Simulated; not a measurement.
Species: Db2+. Configuration: [Rn] 5f14 6d1.5 7s1 6f0.5 (fractional occupations, a model configuration).

All-electron calculation, Dirac Kohn-Sham, LDA (Slater exchange, Perdew-Wang correlation), spin-unpolarised, spherical densities, point nucleus; open shells fill j = l - 1/2 first. Program: a radial shooting solver on a logarithmic mesh with Libxc functionals.

Energy parts (eV):
part                       energy
total                 -1082265.00
kinetic                1465399.78
electron-nucleus      -2923353.27
Hartree                 391969.50
exchange-correlation    -16281.01

Orbitals (lengths in bohr, moments of r in powers of bohr):
orbital  occ.  eigenvalue (eV)      <r>  small-component weight
1s1/2       2        -161718.0  0.01101                1.76e-01
2s1/2       2        -31880.15  0.04532                4.27e-02
2p1/2       2        -30841.58  0.03590                4.29e-02
2p3/2       4        -23256.19  0.04811                3.38e-02
3s1/2       2        -8387.132   0.1192                1.49e-02
3p1/2       2        -7921.057   0.1111                1.49e-02
3p3/2       4        -6113.574   0.1329                1.22e-02
3d3/2       4        -5426.919   0.1136                1.21e-02
3d5/2       6        -5095.214   0.1198                1.15e-02
4s1/2       2        -2313.003   0.2565                5.68e-03
4p1/2       2        -2096.587   0.2531                5.57e-03
4p3/2       4        -1595.020   0.2939                4.53e-03
4d3/2       4        -1268.166   0.2863                4.31e-03
4d5/2       6        -1182.333   0.2976                4.09e-03
4f5/2       6        -751.4309   0.2782                3.74e-03
4f7/2       8        -726.9119   0.2836                3.65e-03
5s1/2       2        -570.3739   0.5147                2.06e-03
5p1/2       2        -478.7295   0.5277                1.95e-03
5p3/2       4        -342.3144   0.6120                1.53e-03
5d3/2       4        -212.0513   0.6598                1.30e-03
5d5/2       6        -192.2692   0.6874                1.21e-03
6s1/2       2        -104.2342    1.109                5.28e-04
6p1/2       2         -75.2609    1.215                4.36e-04
6p3/2       4         -52.1209    1.472                2.96e-04
5f5/2       6         -45.2065   0.8864                7.48e-04
5f7/2       8         -41.8574   0.9124                7.12e-04
7s1/2       1         -22.7224    2.701                8.98e-05
6d3/2     1.5         -22.0269    2.047                1.45e-04
6d5/2       0         -20.4369    2.165                1.28e-04
6f5/2     0.5          -5.8808    5.561                1.49e-05
6f7/2       0          -5.8520    5.609                1.50e-05

The highest occupied level is 6f5/2 at -5.881 eV. The configuration is held as typed, so some empty levels lie below it. Summed over all electrons, <r^2> = 73.66 bohr^2, which gives a Langevin (diamagnetic) susceptibility term of -58.3 x 10^-6 cm^3/mol. The density falls to 0.001 e/bohr^3 at r = 4.23 bohr.

The calculation behind this needed 0.21 s (wall time) on one thread (processor not recorded).
